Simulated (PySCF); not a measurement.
# A survey of $^{19}$F NMR shifts

- σ from GIAO-PBE0/pcSseg-1
- geometry from GFN2-xTB
- program: PySCF
- one conformer, gas phase, one averaged value for each set of equivalent atoms, no relativistic terms

Shieldings were converted by a linear fit to measured shifts: $^{19}$F: δ = 146.13 − 0.903σ +14.6 on sp3 carbon (rms 6.0 ppm, 223 shifts, 7.0 ppm with the 5 outliers that the fit left out vs CFCl3, solution or neat liquid). Occasional misses reach two or three times the rms, and more in compound classes unlike the fitted ones.

**Question.** Give the $^{19}$F shifts of `FCO[C@@H]1CC[C@H]1F`, `C[C@@H](O[SiH3])OC(F)F`, `FC/C=C\[SiH2][C@H]([SiH3])C(F)F`, `C#C[C@@H]1C[C@H](F)CC=N1`, `C#CC1=COCC[C@H](F)[SiH2]1`.

**Answer.** 
```
                                                               compound                    environment  δ (ppm)
                  [F:1][CH2:2][O:3][C@@H:4]1[CH2:5][CH2:6][C@H:7]1[F:8]  F1: fluorine on an sp3 carbon   -160.0
                  [F:1][CH2:2][O:3][C@@H:4]1[CH2:5][CH2:6][C@H:7]1[F:8]  F8: fluorine on an sp3 carbon   -160.8
                  [CH3:1][C@@H:2]([O:3][SiH3:4])[O:5][CH:6]([F:7])[F:8]    F8: fluorine of a CF2 group    -87.3
                  [CH3:1][C@@H:2]([O:3][SiH3:4])[O:5][CH:6]([F:7])[F:8]    F7: fluorine of a CF2 group    -93.3
[F:1][CH2:2]/[CH:3]=[CH:4]\[SiH2:5][C@H:6]([SiH3:7])[CH:8]([F:9])[F:10]   F10: fluorine of a CF2 group    -98.4
[F:1][CH2:2]/[CH:3]=[CH:4]\[SiH2:5][C@H:6]([SiH3:7])[CH:8]([F:9])[F:10]    F9: fluorine of a CF2 group   -112.1
[F:1][CH2:2]/[CH:3]=[CH:4]\[SiH2:5][C@H:6]([SiH3:7])[CH:8]([F:9])[F:10]  F1: fluorine on an sp3 carbon   -224.2
                                               C#C[C@@H]1C[C@H](F)CC=N1      fluorine on an sp3 carbon   -176.8
                                              C#CC1=COCC[C@H](F)[SiH2]1      fluorine on an sp3 carbon   -202.3
```

Cost: 5 timed runs behind this (PBE0/pcSseg-1 NMR shielding; inputs of 16 to 21 atoms) needed 23 s to 1.8 min of wall time each (median 55 s), on one thread of Arm Neoverse N1 or Arm Neoverse V2. The hosts were shared with other jobs, which can slow a run.
